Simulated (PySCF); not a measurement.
Isomers of C4H5ClOSi, mass 131.980 u with the commonest isotopes. Computed with PBE0-D3(BJ)/def2-SVP geometry optimisation, gas phase in PySCF. One conformer each, none proved a minimum here; rigid rotors.

Problem. Order these by rotational constant A, smallest first.
A. `[O:1]=[C:2]=[C:3]([Cl:4])/[CH:5]=[CH:6]/[SiH3:7]` with C2–C3–C5–C6 -179°
B. `[O:1]=[C:2]1[CH:3]=[CH:4][Si@@H:5]([Cl:6])[CH2:7]1` with O1–C2–C3–C4 -170°, C3–C4–Si5–Cl6 -124°, C4–Si5–C7–C2 11°, O1–C2–C7–Si5 166°
C. `O=C1[SiH2]CC=C1Cl`
D. `[CH2:1]=[C:2]([SiH3:3])[C:4]([Cl:5])=[C:6]=[O:7]` with C1–C2–C4–Cl5 -1°
E. `[Cl:1][Si@H:2]1[CH:3]=[CH:4][CH:5]=[CH:6][O:7]1` with Cl1–Si2–C3–C4 107°, C3–C4–C5–C6 4°, C5–C6–O7–Si2 -10°, Cl1–Si2–O7–C6 -106°

Solution. D (2271 MHz), A (3097 MHz), C (3215 MHz), E (3485 MHz), B (4394 MHz).

Problem. Order these by dipole moment, smallest first.
A. `[Cl:1][Si@H:2]1[CH:3]=[CH:4][CH:5]=[CH:6][O:7]1` with Cl1–Si2–C3–C4 107°, C3–C4–C5–C6 4°, C5–C6–O7–Si2 -10°, Cl1–Si2–O7–C6 -106°
B. `C1[SiH2]C(C(=C1)Cl)=O`
C. `[CH2:1]=[C:2]([SiH3:3])[C:4]([Cl:5])=[C:6]=[O:7]` with C1–C2–C4–Cl5 -1°
D. `[O:1]=[C:2]1[CH:3]=[CH:4][Si@@H:5]([Cl:6])[CH2:7]1` with O1–C2–C3–C4 -170°, C3–C4–Si5–Cl6 -124°, C4–Si5–C7–C2 11°, O1–C2–C7–Si5 166°
E. `[O:1]=[C:2]=[C:3]([Cl:4])/[CH:5]=[CH:6]/[SiH3:7]` with C2–C3–C5–C6 -179°

Solution. E (0.46 D), C (0.98 D), D (1.75 D), A (2.13 D), B (4.15 D).

Problem. Order these by radius of gyration √(Σ m r²/M), smallest first.
A. `[Cl:1][Si@H:2]1[CH:3]=[CH:4][CH:5]=[CH:6][O:7]1` with Cl1–Si2–C3–C4 107°, C3–C4–C5–C6 4°, C5–C6–O7–Si2 -10°, Cl1–Si2–O7–C6 -106°
B. `[O:1]=[C:2]=[C:3]([Cl:4])/[CH:5]=[CH:6]/[SiH3:7]` with C2–C3–C5–C6 -179°
C. `[O:1]=[C:2]1[CH:3]=[CH:4][Si@@H:5]([Cl:6])[CH2:7]1` with O1–C2–C3–C4 -170°, C3–C4–Si5–Cl6 -124°, C4–Si5–C7–C2 11°, O1–C2–C7–Si5 166°
D. `O=C1[SiH2]CC=C1Cl`
E. `[CH2:1]=[C:2]([SiH3:3])[C:4]([Cl:5])=[C:6]=[O:7]` with C1–C2–C4–Cl5 -1°

Solution. A (1.902 Å), D (1.987 Å), C (2.068 Å), E (2.106 Å), B (2.446 Å).

| SMILES | point group | Ia (u·Å²) | Ib (u·Å²) | Ic (u·Å²) | κ | μa (D) | μb (D) | μc (D) |
| --- | --- | --- | --- | --- | --- | --- | --- | --- |
| O=C1C=C[Si@@H](Cl)C1 | C1 | 115.02 | 476.20 | 537.20 | -0.93 | 1.12 | 1.17 | 0.67 |
| O=C1[SiH2]CC=C1Cl | near Cs | 157.21 | 368.55 | 516.48 | -0.65 | 2.48 | 3.34 | 0.01 |
| O=C=C(Cl)/C=C/[SiH3] | Cs | 163.17 | 629.36 | 786.66 | -0.87 | 0.31 | 0.35 | 0.00 |
| Cl[Si@H]1C=CC=CO1 | C1 | 145.02 | 372.79 | 436.80 | -0.83 | 2.02 | 0.62 | 0.19 |
| C=C([SiH3])C(Cl)=C=O | Cs | 222.55 | 365.88 | 582.54 | -0.27 | 0.72 | 0.66 | 0.00 |

Time and hardware: 5 timed runs behind this (PBE0-D3(BJ)/def2-SVP geometry optimisation; inputs of 12 atoms) took 37 to 78 s of wall time each (median 56 s), on one thread of Arm Neoverse V1 or Intel Xeon 6975P-C. The hosts were shared with other jobs, which can slow a run.
